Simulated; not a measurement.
Reactions of `C[Si](C)(C)[CH2][Ga]([Cl])[Cl]`.

Computed with an electronic-structure code on PBE0-D4/def2-TZVP structures; ΔE is electronic, products minus reactants. CBS: MP2 limit from def2 TZ/QZ plus the TZ coupled-cluster correction, frozen cores. This one scheme is used for every species. DFT in def2-TZVPP. B3LYP here is the variant with VWN-RPA as its local correlation; programs differ in this. Triplets are unrestricted, without spin–orbit coupling. For Br, Ga, Ge outer-core shells are correlated without core-valence functions, which leaves a few kJ/mol of doubt a bond. Scalar relativity is left out up to krypton. Each species was taken in one conformer, which may not be the lowest.

```
                                                                                                      reaction  CCSD(T)/CBS(def2) (eV)
                 `C[Si](C)(C)[CH2][Ga]([Cl])[Cl]` + `CC(C)(C)O` → `CC(C)(C)[O][Ga]([Cl])[Cl]` + `C[Si](C)(C)C`                   -0.30
                                 `C[Si](C)(C)[CH2][Ga]([Cl])[Cl]` + H–F → `[F][Ga]([Cl])[Cl]` + `C[Si](C)(C)C`                   -0.40
                            `C[Si](C)(C)[CH2][Ga]([Cl])[Cl]` + CH₃NH₂ → `C[NH][Ga]([Cl])[Cl]` + `C[Si](C)(C)C`                   -0.23
                               `C[Si](C)(C)[CH2][Ga]([Cl])[Cl]` + CH₄ → `C[Si](C)(C)C` + `[CH3][Ga]([Cl])[Cl]`                       ?
                                          `C[Si](C)(C)[CH2][Ga]([Cl])[Cl]` → `C[CH2][Ga]([Cl])[Cl]` + `C[Si]C`                       ?
`C[Si](C)(C)[CH2][Ga]([Cl])[Cl]` + `[SiH3][NH][GeH3]` → `C[Si](C)(C)[N]([SiH3])[GeH3]` + `[CH3][Ga]([Cl])[Cl]`                   -0.60
                            `C[Si](C)(C)[CH2][Ga]([Cl])[Cl]` → `C[Si](C)(C)[Ga]([Cl])[Cl]` + `[CH2]` (triplet)                    4.86
                                      `C[Si](C)(C)[CH2][Ga]([Cl])[Cl]` + H₂ → `C[Si](C)(C)C` + `[Cl][GaH][Cl]`                    0.06
                             `C[Si](C)(C)[CH2][Ga]([Cl])[Cl]` + `NN` → `C[Si](C)(C)NN` + `[CH3][Ga]([Cl])[Cl]`                       ?
                                `C[Si](C)(C)[CH2][Ga]([Cl])[Cl]` + HBr → `[Cl][Ga]([Cl])[Br]` + `C[Si](C)(C)C`                   -0.94
```

Fill in the missing values. (Estimate.)

The calculation gave: `C[Si](C)(C)[CH2][Ga]([Cl])[Cl]` + CH₄ → `C[Si](C)(C)C` + `[CH3][Ga]([Cl])[Cl]`: +0.26 eV; `C[Si](C)(C)[CH2][Ga]([Cl])[Cl]` → `C[CH2][Ga]([Cl])[Cl]` + `C[Si]C`: +3.16 eV; `C[Si](C)(C)[CH2][Ga]([Cl])[Cl]` + `NN` → `C[Si](C)(C)NN` + `[CH3][Ga]([Cl])[Cl]`: -0.32 eV.

Largest T1 diagnostic: 0.012, for `[F][Ga]([Cl])[Cl]`.

Wall times of runs on species here (2 to 22 atoms): PBE0-D4/def2-TZVPP single point (22 runs), 0.05 to 8 s each on 2 to 8 threads, plus one NVIDIA H100 GPU for 5 of the runs; PBE0-D4/def2-TZVP relaxation (22 runs), 0.15 to 71 s each on 2 to 8 threads, plus one NVIDIA H100 GPU for 5 of the runs; CCSD(T)/def2-TZVPP single point (22 runs), 0.1 s to 17 min each on 2 to 4 threads, plus one NVIDIA H100 GPU for 7 of the runs; PBE0-D4/def2-TZVP vibrational analysis (16 runs), 0.15 s to 3.9 min each on 2 to 4 threads, plus one NVIDIA H100 GPU for one of the runs. They ran on various AMD EPYC and Arm Neoverse processors (where recorded). Some hosts and some GPUs were shared with other jobs. The program was a development build.
